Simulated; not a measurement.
Values are calculated unless marked as measured or tabulated.
Ionisation ladder of germanium, from Ge20+ to Ge25+. Each ion is in the ground configuration listed by NIST, and IE = E(next ion) - E(this ion). Code: a radial shooting solver on a logarithmic mesh with Libxc functionals. Model: scalar-relativistic Kohn-Sham, LDA (Slater exchange, Perdew-Wang correlation), spin-unpolarised, spherical densities, finite nucleus; Fermi nuclear charge, rms radius 4.0742 fm.

| species | configuration | E (hartree) | IE, Delta-SCF (eV) | -e(HOMO) (eV) | HOMO | IE, NIST (eV) | kind | error (eV) |
|---|---|---|---|---|---|---|---|---|
| Ge20+ | [Ne] 3s2 | -1864.13517 | 838.71 | 817.48 | 3s | 837 | semi-emp. | +1.6 |
| Ge21+ | [Ne] 3s1 | -1833.31318 | 879.95 | 859.94 | 3s | 880.44 | semi-emp. | -0.5 |
| Ge22+ | [Ne] | -1800.97547 | 2191.2 | 2128.2 | 2p | 2178.2 | exp. | +13.0 |
| Ge23+ | [He] 2s2 2p5 | -1720.45181 | 2319.5 | 2255.3 | 2p | 2304 | semi-emp. | +15.5 |
| Ge24+ | [He] 2s2 2p4 | -1635.21171 | 2450.2 | 2384.9 | 2p | 2439 | semi-emp. | +11.2 |
| Ge25+ | [He] 2s2 2p3 | -1545.16863 | 2583.0 | 2516.6 | 2p | 2575 | semi-emp. | +8.0 |

Reference values: NIST Atomic Spectra Database (exp. = measured, semi-emp. = semi-empirical, theory = theoretical value adopted there). Errors are taken from the NIST values before rounding. The ionisation energy per charge of the ion left behind rises most, in proportion, at Ge22+ ([Ne]), from 39.998 to 95.268 eV. Against the entries that are not theoretical the mean signed error is +0.4 % and the largest +0.7 %. Spin polarisation and multiplet splitting are left out, so open shells lie too high by an amount that depends on their filling.

Beside tabulated values, note that spin-unpolarised runs miss the spin-polarisation part of the exchange energy of open shells.

Cost: 7 timed runs behind this took 0.04 to 5.2 s of wall time each (median 0.04 s), on one thread (processor not recorded).
